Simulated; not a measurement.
A set of 12 reactions (ligand exchange), with CCSD(T)/CBS values in kJ/mol:

| reaction | ΔE |
| --- | --- |
| `[SiH3]/C=C\[SiH2]Cl` + `[CH3][Al]([OH])[OH]` → `[CH3][Al]([OH])[O][SiH3]` + `C=C[SiH2]Cl` | -122.4 |
| `[OH][Zr]([OH])([SH])[Cl]` + H–F → `[OH][Zr]([F])([SH])[Cl]` + H₂O | -40.2 |
| `[F][GeH2][O][GeH3]` + H₂Se → `[GeH3][SeH]` + `[OH][GeH2][F]` | -22.7 |
| `COB(C)S` + H₂Se → `COB(C)[SeH]` + H₂S | 1.6 |
| `FCC[SiH3]` + `OB1N[SiH2]1` → `[SiH3]OB1N[SiH2]1` + `CCF` | -108.2 |
| `F[BH][GaH][F]` + `[AsH3]` → `FB[AsH2]` + `[F][GaH2]` | -36.6 |
| `FC(Cl)=C=C[SiH3]` + `O[BH][AlH2]` → `[AlH2][BH]O[SiH3]` + `C=C=C(F)Cl` | -73.9 |
| `[OH][In]([SH])[SH]` + HBr → `[SH][In]([SH])[Br]` + H₂O | -110.6 |
| `NC(F)[SiH2]O` + `[OH][GeH3]` → `O[SiH2][O][GeH3]` + `NCF` | -155.1 |
| `C/[C]([GeH3])=C\F` + `C=C[SiH2]S` → `C=C[SiH2][S][GeH3]` + `C/C=C\F` | -59.3 |
| `B[SiH2]F` + H₂Se → `F[SiH2][SeH]` + BH₃ | -88.3 |
| `F[SiH]([AlH2])[AlH][Cl]` + `C[SiH2]N` → `C[SiH2][NH][AlH2]` + `F[SiH2][AlH][Cl]` | -89.0 |

Computed with an electronic-structure code on PBE0-D4/def2-TZVP structures; ΔE is electronic, products minus reactants. CCSD(T)/CBS adds triple-zeta CCSD(T) − MP2 to the extrapolated MP2 energy (def2 sets, frozen cores). This one scheme is used for every species. Double bonds are as drawn, so ΔE can hold a change between cis and trans. Functionals use def2-TZVPP. def2 core potentials past Kr. For As, Br, Ga, Ge, In, Se, Zr outer-core shells are correlated without core-valence functions, which leaves a few kJ/mol of doubt a bond. Scalar relativity is left out up to krypton. Each species was taken in one conformer, which may not be the lowest. Close contacts that the SMILES don't draw, and that count in the energies: Cl···Al 2.51 Å in `F[SiH]([AlH2])[AlH][Cl]`.

(1) Give the mean, mean absolute and largest difference (level minus CCSD(T)/CBS, kJ/mol) for: PBE-D4, r2SCAN-D4, ωB97X-V, ωB97M-V, B2PLYP, PBE, PBE0, HF/def2-TZVPP, MP2/def2-TZVPP, SCS-MP2/def2-TZVPP, HF/def2-QZVPP, MP2/def2-QZVPP, SCS-MP2/def2-QZVPP, MP2/CBS(def2). (Best estimate.)

The largest T1 diagnostic in the set is 0.017, for `[OH][Zr]([F])([SH])[Cl]` (customary mark 0.02).

CCSD(T)/CBS is a level of theory with its own doubt, and the functionals carry their triple-zeta basis error, so these figures describe this set and don't rank the functionals.

## Answers

(1) The calculation gave: 
```tsv
level	mean	mean absolute	largest
PBE-D4	8.0	11.7	28.9
r2SCAN-D4	1.3	4.4	-9.6
ωB97X-V	1.6	3.1	-7.1
ωB97M-V	1.1	2.5	-5.3
B2PLYP	-1.3	3.5	-8.6
PBE	7.7	11.5	26.2
PBE0	3.5	7.3	19.5
HF/def2-TZVPP	-11.5	13.8	-34.4
MP2/def2-TZVPP	-2.2	3.5	-9.6
SCS-MP2/def2-TZVPP	-2.7	5.0	-16.0
HF/def2-QZVPP	-12.2	14.7	-35.9
MP2/def2-QZVPP	-2.9	3.5	-10.2
SCS-MP2/def2-QZVPP	-3.3	4.7	-15.1
MP2/CBS(def2)	-3.0	3.8	-12.0
```

Wall times of runs on species here (2 to 13 atoms): PBE-D4/def2-TZVPP single point (45 runs), 0.2 to 4.5 s each on 2 to 4 threads, plus one NVIDIA H100 GPU for one of the runs; B97M-V/def2-TZVPP single point (34 runs), 0.45 to 16 s each on 2 to 4 threads, plus one NVIDIA H100 GPU for one of the runs; MP2/def2-QZVPP single point (35 runs), 3.3 to 36 s each on 2 to 4 threads, plus one NVIDIA H100 GPU for 3 of the runs; PBE0-D4/def2-TZVP vibrational analysis (34 runs), 0.8 s to 3.6 min each on 2 to 4 threads, plus one NVIDIA H100 GPU for one of the runs. They ran on various AMD EPYC, Arm Neoverse and Intel Xeon processors (where recorded). Some hosts and some GPUs were shared, and the program was a development build.
